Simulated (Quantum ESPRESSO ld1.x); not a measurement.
The run below uses ld1.x (Quantum ESPRESSO 7.5).

```
 &input
    zed=100.0,
    iswitch=1,
    rel=1,
    dft='SLA-VWN',
    config='[Xe] 4f14 5d10 5f12 6s1 6p6 7s2 6d1',
    verbosity='high',
    prefix='ld1',
    max_out_wfc=37,
    file_charge='ld1.rho',
 /
```

Command: `OMP_NUM_THREADS=1 ld1.x < ld1.in > ld1.out`

It prints (banner and zero overlaps left out):

```
     Program LD1 v.7.5 starts

     --------------------------- All-electron run ----------------------------

     scalar relativistic calculation

     atomic number is100.00
     dft =SLA-VWN   lsd =0 sic =0 latt =0  beta=0.20 tr2=1.0E-14
     Exchange-correlation= SLA-VWN
                           (   1   2   0   0   0   0   0)
     mesh =2153 r(mesh) = 100.56757 a.u. xmin = -8.00 dx = 0.00800
     1 Ry =  13.60569312 eV, c = 137.03599908

     n l     nl                  e(Ry)          e(Ha)          e(eV)
     1 0     1S 1( 2.00)  -10502.582707420   -5251.291353710-142894.9173160
     2 0     2S 1( 2.00)   -2029.635275170   -1014.817637585 -27614.5947056
     2 1     2P 1( 6.00)   -1627.546509762    -813.773254881 -22143.8983552
     3 0     3S 1( 2.00)    -525.804500181    -262.902250090  -7153.9346721
     3 1     3P 1( 6.00)    -416.465133725    -208.232566863  -5666.2968059
     4 0     4S 1( 2.00)    -140.335491985     -70.167745993  -1909.3616382
     4 1     4P 1( 6.00)    -104.801843542     -52.400921771  -1425.9017220
     3 2     3D 1(10.00)    -334.469829822    -167.234914911  -4550.6938635
     5 0     5S 1( 2.00)     -32.492785426     -16.246392713   -442.0868672
     5 1     5P 1( 6.00)     -21.070099553     -10.535049776   -286.6733086
     4 2     4D 1(10.00)     -73.588054803     -36.794027401  -1001.2164912
     4 3     4F 1(14.00)     -41.992309152     -20.996154576   -571.3344718
     5 2     5D 1(10.00)     -10.371376582      -5.185688291   -141.1097670
     5 3     5F 1(12.00)      -0.683247086      -0.341623543     -9.2960502
     6 0     6S 1( 1.00)      -4.733025625      -2.366512812    -64.3960942
     6 1     6P 1( 6.00)      -2.086478150      -1.043239075    -28.3879814
     7 0     7S 1( 2.00)      -0.371990345      -0.185995172     -5.0611865
     6 2     6D 1( 1.00)      -0.134075261      -0.067037631     -1.8241869

     final scf error:  8.1E-15 reached in  28 iterations

     Etot =  -69429.322312 Ry,  -34714.661156 Ha, -944634.053109 eV

     Ekin =   85297.708705 Ry,   42648.854353 Ha, 1160534.448735 eV
     Encl = -179159.244955 Ry,  -89579.622477 Ha,-2437585.707003 eV
     Eh   =   25500.514063 Ry,   12750.257031 Ha,  346952.168815 eV
     Exc  =   -1068.300124 Ry,    -534.150062 Ha,  -14534.963656 eV
```

Run on one thread of a shared host, so times are rough (Intel(R) Xeon(R) Processor @ 2.60GHz): 0.76 s of CPU time, 0.81 s wall, 28 iterations on 2153 mesh points.
